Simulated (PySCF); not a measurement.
PySCF was given this input:
```python
from pyscf import gto, scf, dft

mol = gto.M(
    atom='''
O    -0.05892672    1.35633054   -0.11322781
C    -0.02863471    0.02565496    0.35439911
H     0.82063304    1.73921461   -0.02733603
H     0.14012484    0.02515463    1.45324908
C    -1.32028118   -0.61414156    0.06029069
C     1.14796001   -0.75883329   -0.27258888
H     1.05098018   -0.75215105   -1.35533659
H    -2.03739428   -0.10086714   -0.54501858
H     2.09748678   -0.30189391    0.00291482
H    -1.53264840   -1.58991250    0.44633478
H     1.13796680   -1.78626957    0.07840942
''',
    basis='cc-pvtz',
    spin=1,
    verbose=4,
)

mf = dft.UKS(mol)
mf.xc = 'blyp'
mf = mf.density_fit(auxbasis='def2-universal-jkfit')
mf.kernel()
mf.analyze()
```

Question: What does this run give for the <S^2>, number of basis functions, HOMO energy?

Answer: 
```yaml
"<S^2>": 0.753
number_of_basis_functions: 218
HOMO energy: -4.39 eV
```

These values belong to the state on which the SCF converged, which isn't shown to be the lowest.

Question: Roughly what does it cost on one core?

Answer: very roughly 50 core-seconds.
